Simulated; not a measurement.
The numbers below are computed, except where a source is named.
All-electron atom: the einsteinium ion Es59+ in [Kr] 4d4. Level of theory: scalar-relativistic Kohn-Sham, LB94 model potential, spin-polarised, spherical densities, finite nucleus; open shells are filled with parallel spins first (spin-orbit coupling, left out, can overturn this in heavy ions); Fermi nuclear charge, rms radius 5.85 fm (estimated from 0.836 A^(1/3) + 0.57 fm) (a radial shooting solver on a logarithmic mesh with Libxc functionals).

Unscreened Slater integrals over Kohn-Sham orbitals (eV). They are taken over the spin-up orbitals. Empty in this configuration: 5s.

F0(4d,4d): 87.802
F2(4d,4d): 44.522
F4(4d,4d): 30.373
F0(4d,4p): 87.333
F2(4d,4p): 44.449
G1(4d,4p): 55.026
G3(4d,4p): 35.350
F0(4d,4s): 89.870
G2(4d,4s): 44.593
F0(4d,3d): 112.04
F2(4d,3d): 34.132
F4(4d,3d): 17.341
G0(4d,3d): 10.674
G2(4d,3d): 13.869
G4(4d,3d): 11.007
F0(4d,5s): 63.668
G2(4d,5s): 7.6858
F0(4p,4p): 87.165
F2(4p,4p): 45.117
F0(4p,4s): 89.599
G1(4p,4s): 59.476
F0(4p,3d): 110.19
F2(4p,3d): 32.278
G1(4p,3d): 10.347
G3(4p,3d): 10.556
F0(4p,5s): 63.565
G1(4p,5s): 6.9019
F0(4s,4s): 92.391
F0(4s,3d): 115.06
G2(4s,3d): 11.537
F0(4s,5s): 64.435
G0(4s,5s): 5.0473
F0(3d,3d): 199.03
F2(3d,3d): 102.06
F4(3d,3d): 65.825
F0(3d,5s): 73.007
G2(3d,5s): 3.9445
F0(5s,5s): 54.136

Derived for the open shells (J is the average intra-shell exchange parameter used in DFT+U). 4d: Racah B = F2/49 - 5 F4/441 = 0.5643 eV, C = 35 F4/441 = 2.411 eV, C/B = 4.27, F4/F2 = 0.682, J = (F2 + F4)/14 = 5.350 eV.

Timing: the run behind this took 0.25 s on one thread (processor not recorded).
